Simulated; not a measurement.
Species: Ts. Configuration: [Rn] 5f14 6d10 7s2 7p5 (a chosen configuration; the ground configuration is not known). Method: scalar-relativistic Kohn-Sham, MS2 meta-GGA, spin-polarised, spherical densities, finite nucleus; open shells are filled with parallel spins first (spin-orbit coupling, left out, can overturn this in heavy ions); meta-GGA in the generalised Kohn-Sham scheme; Fermi nuclear charge, rms radius 6.13 fm (estimated from 0.836 A^(1/3) + 0.57 fm); computed with a radial shooting solver on a logarithmic mesh with Libxc functionals. Some entries of the table are withheld. Estimate them.

orbital,occ.,eigenvalue (hartree),<1/r> (bohr^-1)
1s up,1,-7988.645,211.8
1s down,1,-7988.645,211.8
2s up,1,-1665.373,49.93
2s down,1,-1665.373,49.93
2p up,3,-1206.799,33.38
2p down,3,-1206.799,33.38
3s up,1,-451.8052,17.50
3s down,1,-451.8048,17.50
3p up,3,-330.2182,13.09
3p down,3,-330.2179,13.09
3d up,5,-263.3228,11.66
3d down,5,-263.3225,11.66
4s up,1,-132.5507,7.600
4s down,1,-132.5503,7.600
4p up,3,-93.30434,5.989
4p down,3,-93.30403,5.989
4d up,5,-67.86483,5.324
4d down,5,-67.86450,5.324
4f up,7,-45.19656,4.943
4f down,7,-45.19621,4.943
5s up,1,-36.24738,3.610
5s down,1,-36.24716,3.609
5p down,3,-23.08787,2.888
5p up,3,-23.08776,2.888
5d up,5,-13.65446,2.477
5d down,5,-13.65430,2.477
6s up,1,-7.55596,1.691
6s down,1,-7.55475,1.690
5f up,7,-5.15379,2.066
5f down,7,-5.15302,2.067
6p up,3,-3.79027,(1)
6p down,3,-3.78963,(2)
6d up,5,-1.14915,0.9598
6d down,5,-1.14569,0.9619
7s up,1,-0.90715,0.6889
7s down,1,-0.89275,0.6941
7p up,3,(3),0.4435
7p down,2,(4),0.4412

Answer. 
(1) 6p up <1/r> (bohr^-1): 1.294
(2) 6p down <1/r> (bohr^-1): 1.294
(3) 7p up eigenvalue (hartree): -0.23885
(4) 7p down eigenvalue (hartree): -0.21579

Cost: the calculation behind this took 0.36 s on one thread (processor not recorded).
